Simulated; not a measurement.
Question: Spin polarisation of the 5d6 shell in Os. Start: [Xe] 4f14 5d(up 3, down 3) 6s2; electrons of 5d are moved from spin down to spin up, other shells keep equal spins. Method: scalar-relativistic Kohn-Sham, LDA (Slater exchange, Perdew-Wang correlation), spin-polarised, spherical densities, finite nucleus; Fermi nuclear charge, rms radius of each element as measured or else 0.836 A^(1/3) + 0.57 fm; computed with a radial shooting solver on a logarithmic mesh with Libxc functionals. Estimate the energy gained and the exchange splitting at a moment of 4 Bohr magnetons.

Answer: At moment 4 the spin-polarisation energy is -2.124 eV and the 5d exchange splitting 2.137 eV, that is 0.534 eV per Bohr magneton; E = -I m^2/4 would give I = 0.531 eV.

Run times: two timed runs behind this took 0.28 s of wall time each, on one thread (processor not recorded).
